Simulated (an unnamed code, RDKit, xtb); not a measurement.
Species: isotetrasilanyl anion, Si4H9, charge -1, multiplicity 1. It need not be the lowest isomer of its formula. SMILES: [SiH3][Si-]([SiH3])[SiH3]

Atoms: Si1, Si2, Si3, Si4, H5, H6, H7, H8, H9, H10, H11, H12, H13. Bonds: Si1-Si2, Si1-H5, Si1-H6, Si1-H7, Si2-Si3, Si2-Si4, Si3-H8, Si3-H9, Si3-H10, Si4-H11, Si4-H12, Si4-H13.

Optimised bond lengths (Å) and angles (degrees) at several levels: GFN-FF with xtb; MMFF94 with RDKit; UFF with RDKit; HF/def2-TZVP with the unnamed code; PBE/def2-TZVP with the unnamed code; B3LYP-D3(BJ)/def2-TZVP with the unnamed code; PBE0/def2-TZVP with the unnamed code.

```
coordinate   GFN-FF  MMFF94    UFF  HF/def2-TZVP  PBE/def2-TZVP  B3LYP-D3(BJ)/def2-TZVP  PBE0/def2-TZVP
-----------  ------  ------  -----  ------------  -------------  ----------------------  --------------
Si1-Si2       2.335   2.277  2.231         2.376          2.362                   2.358           2.349
Si1-H5        1.459   1.485  1.470         1.495          1.515                   1.501           1.505
Si2-Si1-H5    118.7   109.6  109.4         112.0          112.5                   112.4           112.6
Si2-Si1-H6    121.4   110.6  109.1         119.4          120.4                   119.6           119.7
H5-Si1-H6      97.9   109.2  109.6         103.8          103.3                   103.6           103.5
Si1-Si2-Si3   107.6   106.5  109.0          98.0           92.0                    93.2            92.4
```
